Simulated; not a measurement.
Reactions of CH$_{8}$GeSSi (`C[SiH2][GeH2][SH]`).

Computed with an electronic-structure code on PBE0-D4/def2-TZVP structures; ΔE is electronic, products minus reactants. CBS: MP2 limit from def2 TZ/QZ plus the TZ coupled-cluster correction, frozen cores. This one scheme is used for every species. Functionals use def2-TZVPP. For Br, Ge outer-core shells are correlated without core-valence functions, which leaves a few kJ/mol of doubt a bond. Scalar relativity is left out up to krypton. Each species was taken in one conformer, which may not be the lowest.

```csv
reaction,MP2/CBS(def2) (kcal/mol),PBE0-D4 (kcal/mol)
`C[SiH2][GeH2][SH]` + `O[Si](O)([SiH3])Br` → `CO[Si](O)([SiH3])Br` + `[SiH3][GeH2][SH]`,25.1,23.2
`C[SiH2][GeH2][SH]` + H₂O → `C[SiH2][GeH2][OH]` + H₂S,9.8,9.5
`C[SiH2][GeH2][SH]` + `N[SiH3]` → `C[SiH2]N[SiH3]` + `[SH][GeH3]`,-9.8,-6.9
`C[SiH2][GeH2][SH]` + NH₃ → `N[SiH2][GeH2][SH]` + CH₄,-10.6,-9.5
`C[SiH2][GeH2][SH]` + PH₃ → `[PH2][GeH2][SH]` + `C[SiH3]`,-2.6,-1.5
`C[SiH2][GeH2][SH]` + `CBr` → `C[SiH2]CBr` + `[SH][GeH3]`,4.9,7.3
`C[SiH2][GeH2][SH]` + H₂ → `[SH][GeH3]` + `C[SiH3]`,1.9,1.7
`C[SiH2][GeH2][SH]` + `OCO` → `C[SiH2]OCO` + `[SH][GeH3]`,-16.9,-13.2
`C[SiH2][GeH2][SH]` → `[SH][GeH3]` + `C[SiH]`,65.6,64.9
`C[SiH2][GeH2][SH]` + H–F → `C[SiH2][GeH2][F]` + H₂S,2.1,0.9
```

Task: Give the CCSD(T)/CBS values in the same order. (Best estimate.)

Result: Computed: 23.3, 8.6, -9.2, -10.3, -1.8, 5.4, 0.8, -16.2, 61.4, 0.4 kcal/mol.

Largest T1 diagnostic: 0.013, for PH₃.

Wall-clock times of runs on species here (2 to 13 atoms): PBE0-D4/def2-TZVPP single point (24 runs), 0.05 to 11 s each on 2 to 4 threads, plus one NVIDIA H100 GPU for one of the runs; PBE0-D4/def2-TZVP vibrational analysis (20 runs), 0.15 s to 5.6 min each on 2 to 4 threads. They ran on various AMD EPYC, Arm Neoverse and Intel Xeon processors (where recorded). Some hosts and some GPUs were shared with other jobs. The program was a development build.
